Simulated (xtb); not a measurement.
xtb input (GFN2-xTB):

```bash
xtb mol.xyz --gfn 2 --ohess tight --chrg 0 --uhf 0
```
mol.xyz:
```
18

C      2.64206380     0.28929582     0.61045194
C      1.34071836     0.65645703    -0.14992288
C      0.40881538    -0.48998454    -0.35155200
C     -0.81566880    -0.13072857    -1.11251806
C     -2.07542760    -0.06902790    -0.71717542
C     -2.52863400    -0.35373557     0.67301762
H      3.28035436     1.20808399     0.74755883
H      2.36239470    -0.09826424     1.60499760
H      3.20336038    -0.45249867     0.08683011
H      0.82024833     1.46554244     0.41029785
H      1.64816199     1.11770530    -1.10902667
H      0.17927795    -0.98961654     0.60013564
H      0.98187238    -1.27689256    -0.98597076
H     -0.64360694     0.08753303    -2.21413805
H     -2.86250985     0.26116278    -1.36193898
H     -1.75483922    -0.55225146     1.39732314
H     -3.09524512     0.52033383     1.07213719
H     -3.19726349    -1.23841046     0.74275345
```

Output:

```
           -------------------------------------------------
          |                Calculation Setup                |
           -------------------------------------------------

           -------------------------------------------------
          |                 G F N 2 - x T B                 |
           -------------------------------------------------

        Reference                      10.1021/acs.jctc.8b01176
      * Hamiltonian:
        H0-scaling (s, p, d)           1.850000    2.230000    2.230000
        zeta-weighting                 0.500000
      * Dispersion:
        s8                             2.700000
        a1                             0.520000
        a2                             5.000000
        s9                             5.000000
      * Repulsion:
        kExp                           1.500000    1.000000
        rExp                           1.000000
      * Coulomb:
        alpha                          2.000000
        third order                    shell-resolved
        anisotropic                    true
        a3                             3.000000
        a5                             4.000000
        cn-shift                       1.200000
        cn-exp                         4.000000
        max-rad                        5.000000

          ...................................................
          :                      SETUP                      :
          :.................................................:
          :  # basis functions                  36          :
          :  # atomic orbitals                  36          :
          :  # shells                           24          :
          :  # electrons                        36          :
          :  max. iterations                   250          :
          :  Hamiltonian                  GFN2-xTB          :
          :  restarted?                      false          :
          :  GBSA solvation                  false          :
          :  PC potential                    false          :
          :  electronic temp.          300.0000000     K    :
          :  accuracy                    1.0000000          :
          :  -> integral cutoff          0.2500000E+02      :
          :  -> integral neglect         0.1000000E-07      :
          :  -> SCF convergence          0.1000000E-05 Eh   :
          :  -> wf. convergence          0.1000000E-03 e    :
          :  Broyden damping             0.4000000          :
          :  net charge                          0          :
          :  unpaired electrons                  0          :
          ...................................................

 iter      E             dE          RMSdq      gap      omega  full diag
   1    -19.1809831 -0.191810E+02  0.323E+00    5.31       0.0  T
   2    -19.2244058 -0.434227E-01  0.179E+00    5.26       1.0  T
   3    -19.2252009 -0.795093E-03  0.769E-01    5.21       1.0  T
   4    -19.2253307 -0.129835E-03  0.103E-01    5.22       1.0  T
   5    -19.2253642 -0.334683E-04  0.577E-02    5.21       1.0  T
   6    -19.2253652 -0.106633E-05  0.372E-02    5.21       1.0  T
[...]

           -------------------------------------------------
          |               Frequency Printout                |
           -------------------------------------------------
 projected vibrational frequencies (cm⁻¹)
eigval :       -0.00    -0.00    -0.00    -0.00     0.00     0.00
eigval :       20.58    81.45    86.78   196.78   228.99   291.11
eigval :      360.38   462.70   558.83   752.48   786.08   894.36
eigval :      930.19   943.84   959.20  1034.49  1045.12  1064.70
eigval :     1092.49  1115.92  1148.34  1227.34  1270.95  1275.44
eigval :     1288.21  1348.31  1372.38  1405.89  1415.80  1477.68
eigval :     1481.33  1496.27  1498.00  1504.71  1507.06  1741.71
eigval :     2950.65  2968.80  2982.61  2992.84  3000.44  3009.51
eigval :     3027.33  3030.07  3034.00  3035.69  3049.01  3062.74
 reduced masses (amu)
   1:  9.76   2: 10.17   3:  8.56   4: 10.11   5:  9.97   6:  9.33   7:  7.74   8:  7.16
   9:  1.28  10:  8.33  11:  2.21  12:  8.07  13:  8.65  14:  8.88  15:  7.85  16:  3.19
  17:  2.14  18:  3.78  19:  5.94  20:  2.94  21:  7.00  22:  6.10  23:  4.56  24:  5.12
  25:  8.47  26:  7.34  27:  7.13  28:  4.36  29:  3.50  30:  2.10  31:  2.26  32:  4.45
  33:  4.39  34:  3.81  35:  3.16  36:  1.63  37:  1.87  38:  1.83  39:  1.83  40:  1.53
  41:  1.64  42: 11.55  43:  1.79  44:  1.93  45:  1.51  46:  1.91  47:  1.67  48:  1.54
  49:  1.95  50:  1.89  51:  1.73  52:  1.30  53:  1.83  54:  1.75
 IR intensities (km·mol⁻¹)
   1:  0.01   2:  0.02   3:  0.03   4:  0.00   5:  0.01   6:  0.02   7:  0.17   8:  0.03
   9:  0.38  10:  0.08  11:  0.02  12:  0.21  13:  0.13  14:  0.64  15:  4.51  16: 14.60
  17:  5.79  18:  1.56  19:  5.51  20:  0.21  21:  9.49  22: 11.15  23:  1.53  24:  8.39
  25:  0.88  26:  4.41  27:  0.04  28:  0.19  29:  0.58  30:  0.24  31:  0.96  32:  1.53
  33: 18.63  34: 10.55  35:  0.82  36:  2.59  37:  1.82  38:  1.74  39:  0.24  40:  2.54
  41:  1.30  42:  7.02  43: 22.59  44: 45.75  45: 30.50  46: 37.10  47: 27.62  48: 32.97
  49: 54.80  50: 54.55  51: 32.82  52: 28.16  53: 58.82  54: 82.10
 Raman intensities (Ä⁴*amu⁻¹)
   1:  0.00   2:  0.00   3:  0.00   4:  0.00   5:  0.00   6:  0.00   7:  0.00   8:  0.00
   9:  0.00  10:  0.00  11:  0.00  12:  0.00  13:  0.00  14:  0.00  15:  0.00  16:  0.00
  17:  0.00  18:  0.00  19:  0.00  20:  0.00  21:  0.00  22:  0.00  23:  0.00  24:  0.00
  25:  0.00  26:  0.00  27:  0.00  28:  0.00  29:  0.00  30:  0.00  31:  0.00  32:  0.00
  33:  0.00  34:  0.00  35:  0.00  36:  0.00  37:  0.00  38:  0.00  39:  0.00  40:  0.00
  41:  0.00  42:  0.00  43:  0.00  44:  0.00  45:  0.00  46:  0.00  47:  0.00  48:  0.00
  49:  0.00  50:  0.00  51:  0.00  52:  0.00  53:  0.00  54:  0.00
 output can be read by thermo (or use thermo option).
 writing <g98.out> molden fake output.
 recommended (thermochemical) frequency scaling factor: 1.0
           -------------------------------------------------
          |             Thermodynamic Functions             |
           -------------------------------------------------

c1  symmetry found (for desy threshold:  0.10E+00) used in thermo

          ...................................................
          :                      SETUP                      :
          :.................................................:
          :  # frequencies                          48      :
          :  # imaginary freq.                       0      :
          :  linear?                             false      :
          :  only rotor calc.                    false      :
          :  symmetry                               c1      :
          :  rotational number                       1      :
          :  scaling factor                  1.0000000      :
          :  rotor cutoff                   50.0000000 cm⁻¹ :
Note: The following floating-point exceptions are signalling: IEEE_UNDERFLOW_FLAG IEEE_DENORMAL
normal termination of xtb
          :  imag. cutoff                  -20.0000000 cm⁻¹ :
          :.................................................:

    mode    ω/cm⁻¹     T·S(HO)/kcal·mol⁻¹    T·S(FR)/kcal·mol⁻¹   T·S(vib)
   ------------------------------------------------------------------------
       1     20.58    -1.96116 (  2.79%)    -1.31860 ( 97.21%)    -1.33651
       2     81.45    -1.14958 ( 87.56%)    -0.91176 ( 12.44%)    -1.12000
       3     86.78    -1.11248 ( 90.08%)    -0.89297 (  9.92%)    -1.09069
       4    196.78    -0.64490 ( 99.58%)    -0.65058 (  0.42%)    -0.64493
       5    228.99    -0.56255 ( 99.77%)    -0.60568 (  0.23%)    -0.56265
       6    291.11    -0.43754 ( 99.91%)    -0.53460 (  0.09%)    -0.43763
   ------------------------------------------------------------------------

   temp. (K)  partition function   enthalpy   heat capacity  entropy
                                   cal/mol     cal/K/mol   cal/K/mol   J/K/mol
 298.15  VIB   519.                 3373.046     20.681     21.469
         ROT  0.204E+06              888.752      2.981     27.278
         INT  0.106E+09             4261.799     23.661     48.747
         TR   0.747E+27             1481.254      4.968     39.186
         TOT                        5743.0528    28.6296    87.9333   367.9130

       T/K    H(0)-H(T)+PV         H(T)/Eh          T*S/Eh         G(T)/Eh
   ------------------------------------------------------------------------
    298.15    0.915214E-02    0.172063E+00    0.417800E-01    0.130283E+00
   ------------------------------------------------------------------------

         :::::::::::::::::::::::::::::::::::::::::::::::::::::
         ::                  THERMODYNAMIC                  ::
         :::::::::::::::::::::::::::::::::::::::::::::::::::::
         :: total free energy         -18.808301083339 Eh   ::
         ::.................................................::
         :: total energy              -18.938583995108 Eh   ::
         :: zero point energy           0.162910733852 Eh   ::
         :: G(RRHO) w/o ZPVE           -0.032627822083 Eh   ::
         :: G(RRHO) contrib.            0.130282911769 Eh   ::
         :::::::::::::::::::::::::::::::::::::::::::::::::::::

optimized geometry written to: xtbopt.xyz

           -------------------------------------------------
          | TOTAL ENERGY              -18.938583995108 Eh   |
          | TOTAL ENTHALPY            -18.766521124100 Eh   |
          | TOTAL FREE ENERGY         -18.808301083339 Eh   |
          | GRADIENT NORM               0.000243273691 Eh/α |
          | HOMO-LUMO GAP               5.232390452887 eV   |
           -------------------------------------------------

------------------------------------------------------------------------
------------------------------------------------------------------------
 total:
 SCF:
 ANC optimizer:
 analytical hessian:
```
